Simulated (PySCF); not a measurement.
Intended: CH₄NO (SMILES [NH3+]C=O), charge +1, singlet, at a GFN2-xTB geometry, TPSS/6-31G* (PySCF).

Input for PySCF:
```python
from pyscf import gto, scf, dft

mol = gto.Mole()
mol.atom = '''
    N    -1.082818    0.234667    0.150296
    C     0.406267    0.246821   -0.262982
    O     1.099767   -0.617944    0.081543
    H    -1.316227    1.074420    0.701856
    H    -1.693094    0.221205   -0.681127
    H    -1.268703   -0.608006    0.720828
    H     0.622010    1.132339   -0.868083
'''
mol.basis = '6-31g*'
mol.charge = 1
mol.spin = 0
mol.verbose = 4
mol.build()

mf = dft.RKS(mol)
mf.xc = 'tpss,lyp'
mf.kernel()
```

Output, abridged:

```
PySCF version 2.14.0

[INPUT] verbose = 4
[INPUT] num. atoms = 7
[INPUT] num. electrons = 24
[INPUT] charge = 1
[INPUT] spin (= nelec alpha-beta = 2S) = 0
[INPUT] symmetry False subgroup None
[INPUT] Mole.unit = angstrom
[INPUT] Symbol           X                Y                Z      unit          X                Y                Z       unit  Magmom
[INPUT]  1 N     -1.082818000000   0.234667000000   0.150296000000 AA   -2.046229462749   0.443456360473   0.284018277618 Bohr   0.0
[INPUT]  2 C      0.406267000000   0.246821000000  -0.262982000000 AA    0.767733363449   0.466424091791  -0.496963955690 Bohr   0.0
[INPUT]  3 O      1.099767000000  -0.617944000000   0.081543000000 AA    2.078258430835  -1.167744920318   0.154093937375 Bohr   0.0
[INPUT]  4 H     -1.316227000000   1.074420000000   0.701856000000 AA   -2.487308547758   2.030359542755   1.326315618883 Bohr   0.0
[INPUT]  5 H     -1.693094000000   0.221205000000  -0.681127000000 AA   -3.199483963144   0.418016867384  -1.287143486047 Bohr   0.0
[INPUT]  6 H     -1.268703000000  -0.608006000000   0.720828000000 AA   -2.397501203414  -1.148964822092   1.362167502918 Bohr   0.0
[INPUT]  7 H      0.622010000000   1.132339000000  -0.868083000000 AA    1.175428546741   2.139810590164  -1.640439123391 Bohr   0.0

nuclear repulsion = 76.8795732724115
number of shells = 26
number of NR pGTOs = 97
number of NR cGTOs = 50
basis = 6-31g*
ecp = {}

******** <class 'pyscf.dft.rks.RKS'> ********
method = RKS
initial guess = minao
damping factor = 0
level_shift factor = 0
DIIS = <class 'pyscf.scf.diis.CDIIS'>
diis_start_cycle = 1
diis_space = 8
diis_damp = 0
SCF conv_tol = 1e-09
SCF conv_tol_grad = None
SCF max_cycles = 50
direct_scf = True
direct_scf_tol = 1e-13
XC library pyscf.dft.libxc version 7.1.2
    S. Lehtola, C. Steigemann, M. J. T. Oliveira, and M. A. L. Marques,  SoftwareX 7, 1–5 (2018)
XC functionals = tpss,lyp
    J. Tao, J. P. Perdew, V. N. Staroverov, and G. E. Scuseria,  Phys. Rev. Lett. 91, 146401 (2003)
    J. P. Perdew, J. Tao, V. N. Staroverov, and G. E. Scuseria,  J. Chem. Phys. 120, 6898 (2004)
    C. Lee, W. Yang, and R. G. Parr,  Phys. Rev. B 37, 785 (1988)
    B. Miehlich, A. Savin, H. Stoll, and H. Preuss,  Chem. Phys. Lett. 157, 200 (1989)
radial grids:
    Treutler-Ahlrichs [JCP 102, 346 (1995); DOI:10.1063/1.469408] (M4) radial grids

becke partition: Becke, JCP 88, 2547 (1988); DOI:10.1063/1.454033
pruning grids: <function nwchem_prune>
grids dens level: 3
symmetrized grids: False
atomic radii adjust function: <function treutler_atomic_radii_adjust>
small_rho_cutoff = 0
Set gradient conv threshold to 3.16228e-05
Initial guess from minao.
tot grids = 81336
init E= -170.791850499308
  HOMO = -0.342681867942756  LUMO = -0.100071067399092  gap/eV = 6.60178
cycle= 1 E= -170.080933443927  delta_E= 0.711  |g|= 0.857  |ddm|= 2.38
  HOMO = -0.351739955206342  LUMO = -0.238264422554545  gap/eV = 3.08783
cycle= 2 E= -168.667702621429  delta_E= 1.41  |g|= 2.63  |ddm|= 3.74
  HOMO = -0.484833101268443  LUMO = -0.288196446428034  gap/eV = 5.35076
cycle= 3 E= -170.232617751588  delta_E= -1.56  |g|= 0.141  |ddm|= 3.21
  HOMO = -0.4998580332904  LUMO = -0.301106975756444  gap/eV = 5.40829
cycle= 4 E= -170.232998465233  delta_E= -0.000381  |g|= 0.132  |ddm|= 0.189
  HOMO = -0.492899536494691  LUMO = -0.298296579843853  gap/eV = 5.29542
cycle= 5 E= -170.236652640723  delta_E= -0.00365  |g|= 0.0148  |ddm|= 0.0964
  HOMO = -0.491277650912978  LUMO = -0.295669549008128  gap/eV = 5.32277
cycle= 6 E= -170.236702664758  delta_E= -5e-05  |g|= 0.00404  |ddm|= 0.014
  HOMO = -0.49208563351492  LUMO = -0.296466256191019  gap/eV = 5.32307
cycle= 7 E= -170.236706723244  delta_E= -4.06e-06  |g|= 0.000619  |ddm|= 0.00491
  HOMO = -0.492081167481678  LUMO = -0.296441492737078  gap/eV = 5.32363
cycle= 8 E= -170.236706803931  delta_E= -8.07e-08  |g|= 8.25e-05  |ddm|= 0.000564
  HOMO = -0.492082437422988  LUMO = -0.296442121185172  gap/eV = 5.32364
cycle= 9 E= -170.23670680554  delta_E= -1.61e-09  |g|= 8.58e-06  |ddm|= 8.62e-05
  HOMO = -0.492081054711507  LUMO = -0.296440678422929  gap/eV = 5.32365
cycle= 10 E= -170.236706805555  delta_E= -1.55e-11  |g|= 2.82e-06  |ddm|= 1.33e-05
  HOMO = -0.492081975225626  LUMO = -0.296441189581958  gap/eV = 5.32366
Extra cycle  E= -170.236706805543  delta_E= 1.17e-11  |g|= 8.21e-06  |ddm|= 9.57e-06
converged SCF energy = -170.236706805543
```

Task: Why isn't this the intended calculation, and what should change?

Result: The correlation part of another functional was typed. The run ends without an error, but with the wrong result: -170.23671 Eh against -170.21424 Eh for the correct input (-14.10 kcal/mol). Signs: functional in use tpss,lyp in place of tpss. Mend: 'tpss'.
```diff
 mf = dft.RKS(mol)
-mf.xc = 'tpss,lyp'
+mf.xc = 'tpss'
 mf.kernel()
```
